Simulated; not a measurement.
```yaml
crystal:
  periodic: [false, false, false]
  atoms:
    - {symbol: C, position_ang: [1.183199, -1.395841, -1.389475]}
    - {symbol: Ti, position_ang: [1.073307, 0.308219, -0.216533]}
    - {symbol: O, position_ang: [2.302659, 0.237667, 1.072373]}
    - {symbol: Cl, position_ang: [2.110656, 1.582799, -1.747559]}
    - {symbol: O, position_ang: [-0.458454, 1.571268, -0.209566]}
    - {symbol: C, position_ang: [-1.648776, 1.530982, 0.225330]}
    - {symbol: C, position_ang: [-2.216133, 0.469521, 0.904715]}
    - {symbol: C, position_ang: [-1.446778, -0.653965, 1.199683]}
    - {symbol: O, position_ang: [-0.251695, -0.819961, 0.850141]}
    - {symbol: H, position_ang: [2.127694, -1.407300, -1.934444]}
    - {symbol: H, position_ang: [1.075218, -2.289442, -0.774659]}
    - {symbol: H, position_ang: [0.353855, -1.332332, -2.103532]}
    - {symbol: H, position_ang: [3.155720, 0.677023, 1.087769]}
    - {symbol: H, position_ang: [-2.248070, 2.429258, 0.043785]}
    - {symbol: H, position_ang: [-3.239571, 0.530028, 1.245089]}
    - {symbol: H, position_ang: [-1.895833, -1.460623, 1.791280]}
basis:
  gaussian: {orbitals: def2-TZVPP, fitting: {mean_field: def2-universal-jkfit}}
hamiltonian: {xc: {name: RPBE}}
accuracy: high
output: {forces: true}
```

```sh
$ dft run in.yaml --threads 4 --pin off --events-out ev --progress --plain --max-ram 66560MiB --backend cuda --devices 0, --max-vram 37GiB
```

Shortened log:

```
Functional definition: RPBE
  name "RPBE"
  cite "Hammer, Hansen & Nørskov, Phys. Rev. B 59, 7413 (1999) doi:10.1103/PhysRevB.59.7413"
  cite "Perdew, Burke & Ernzerhof, Phys. Rev. Lett. 77, 3865 (1996) doi:10.1103/PhysRevLett.77.3865"
  parameter kappa = 0.804
  parameter beta = 0.06672455060314922
  exchange = rpbe_x(kappa = kappa, mu = beta*pi^2/3)
  correlation = pbe_c(beta = beta)
1049 factors; integrals over basis functions are off by at most 1.4e0 eV
mean field evaluation 1: about -46022.0796 eV, gradient 1.1e2 eV
mean field evaluation 2: about -45720.9723 eV, gradient 4.4e2 eV
mean field evaluation 4: about -45864.8663 eV, gradient 3.1e2 eV
mean field evaluation 8: about -46048.1193 eV, gradient 1.9e-1 eV
mean field -46048.11939924 eV, -1692.2371753858 hartree, gradient 2.0e-8 eV, S^2 0.000000; 0 other end points of the search recorded, 0 dependent functions left out
the calculation of the forces begins
reference -46048.11940483 eV, -1692.2371755910 hartree; 47, 47 occupied and 374, 374 virtual orbitals, 1049 factors
Total energy: -46048.11940483 eV, -1692.2371755910 hartree
Atom 0 at     1.183199    -1.395841    -1.389475 Å, force     0.013445    -0.273550    -0.159933 eV/Å
Atom 1 at     1.073307     0.308219    -0.216533 Å, force    -0.128401     0.145195    -0.285355 eV/Å
Atom 2 at     2.302659     0.237667     1.072373 Å, force     0.229053    -0.245512     0.662914 eV/Å
Atom 3 at     2.110656     1.582799    -1.747559 Å, force     0.246740     0.315221    -0.352364 eV/Å
Atom 4 at    -0.458454     1.571268    -0.209566 Å, force     0.720206     0.446902    -0.402056 eV/Å
Atom 5 at    -1.648776     1.530982     0.225330 Å, force    -0.675976     0.355060     0.065113 eV/Å
Atom 6 at    -2.216133     0.469521     0.904715 Å, force    -0.426958    -0.051777     0.132970 eV/Å
Atom 7 at    -1.446778    -0.653965     1.199683 Å, force    -0.759273    -0.238271     0.380107 eV/Å
Atom 8 at    -0.251695    -0.819961     0.850141 Å, force     0.938418    -0.443869    -0.087190 eV/Å
Atom 9 at     2.127694    -1.407300    -1.934444 Å, force     0.211901    -0.034855    -0.122232 eV/Å
Atom 10 at     1.075218    -2.289442    -0.774659 Å, force    -0.007761    -0.238634     0.090984 eV/Å
Atom 11 at     0.353855    -1.332332    -2.103532 Å, force    -0.177347    -0.010690    -0.167359 eV/Å
Atom 12 at     3.155720     0.677023     1.087769 Å, force     0.400368     0.223362     0.016256 eV/Å
Atom 13 at    -2.248070     2.429258     0.043785 Å, force    -0.174801     0.257537    -0.044548 eV/Å
Atom 14 at    -3.239571     0.530028     1.245089 Å, force    -0.269045     0.015072     0.091821 eV/Å
Atom 15 at    -1.895833    -1.460623     1.791280 Å, force    -0.140570    -0.221191     0.180873 eV/Å
Dipole moment:    -0.650368    -0.030674     0.460320 e Å
```

It took 5.5 s on 4 threads of an AMD EPYC 7R13 on a shared host and a share of an NVIDIA H100 80 GB, with 0.96 GiB of host memory at the peak.
